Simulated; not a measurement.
All-electron atom: Mt- in [Rn] 5f14 6d8 7s2. Method: scalar-relativistic Kohn-Sham, PBE, spin-polarised, spherical densities, finite nucleus; open shells are filled with parallel spins first (spin-orbit coupling, left out, can overturn this in heavy ions); Fermi nuclear charge, rms radius 6.02 fm (estimated from 0.836 A^(1/3) + 0.57 fm); hard spherical wall at 7 bohr; computed with a radial shooting solver on a logarithmic mesh with Libxc functionals. Some entries of the table are withheld. Estimate them.

orbital,occ.,eigenvalue (Ry),r(max) (bohr)
1s down,1,-13116.63,0.005670
1s up,1,-13116.63,0.005670
2s up,1,-2633.728,0.03618
2s down,1,-2633.724,0.03618
2p up,3,-2017.165,0.03305
2p down,3,-2017.162,0.03305
3s up,1,-699.5556,0.1043
3s down,1,-699.5542,0.1043
3p up,3,-534.3391,0.1119
3p down,3,-534.3377,0.1119
3d up,5,-427.9644,0.09254
3d down,5,-427.9618,0.09254
4s up,1,-195.7776,0.2311
4s down,1,-195.7745,0.2311
4p up,3,-142.2474,0.2564
4p down,3,-142.2446,0.2564
4d up,5,-101.7348,0.2590
4d down,5,-101.7316,0.2590
4f up,7,-63.25451,0.2189
4f down,7,-63.25138,0.2189
5s up,1,-48.47954,0.4625
5s down,1,-48.47202,0.4625
5p up,3,-30.83375,0.5265
5p down,3,-30.82730,0.5266
5d up,5,-16.30533,0.5807
5d down,5,-16.29916,0.5807
6s up,1,-7.55217,0.9318
6s down,1,-7.52206,0.9309
6p up,3,-3.06104,1.135
6p down,3,-3.00264,1.132
5f up,7,-2.98815,0.6541
5f down,7,-2.97425,0.6540
7s up,1,-0.04522,2.331
7s down,1,0.00774,2.363
6d up,5,(1),1.554
6d down,3,(2),1.552
7p up,0,0.45522,3.686
7p down,0,0.48011,3.767
7d up,0,0.91747,4.858
7d down,0,0.93731,4.888
6f up,0,1.08878,4.777
6f down,0,1.10420,4.803

Answer. 
(1) 6d up eigenvalue (Ry): 0.16791
(2) 6d down eigenvalue (Ry): 0.23825

Time and hardware: the calculation behind this needed 0.37 s on one thread (processor not recorded).
